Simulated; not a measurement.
(Me2Ga-mu-SMe)2 (C₆H₁₈Ga₂S₂). Charge 0, multiplicity 1. Geometry PBE-D4/def2-SVP, basis def2-TZVP.

```
run  HOMO (eV)  LUMO (eV)
  A      -5.85      -0.91
  B      -6.54      -0.36
  C      -5.96      -1.13
  D      -6.11      -0.66
  E      -7.01      -0.07
```

**Question.** The runs used LDA (SPW92), PBE, PBE0, r2SCAN, r2SCANh. Estimate which is which.

**Answer.** A PBE (0 % exact exchange); B r2SCANh (10 % exact exchange); C LDA (SPW92) (0 % exact exchange); D r2SCAN (0 % exact exchange); E PBE0 (25 % exact exchange). Exact exchange lowers occupied and raises empty levels; among semilocal functionals meta-GGAs tend to open the gap a little, and such runs are hard to tell apart. The gap grows from 4.82 eV (LDA (SPW92)) to 6.94 eV (PBE0).

Cost: 5 timed runs behind this (inputs of 28 atoms) needed 9.5 to 59 s of wall time each (median 28 s), on 4 threads of Arm Neoverse V1. The hosts were shared, so the times are rough. The program was a development build.
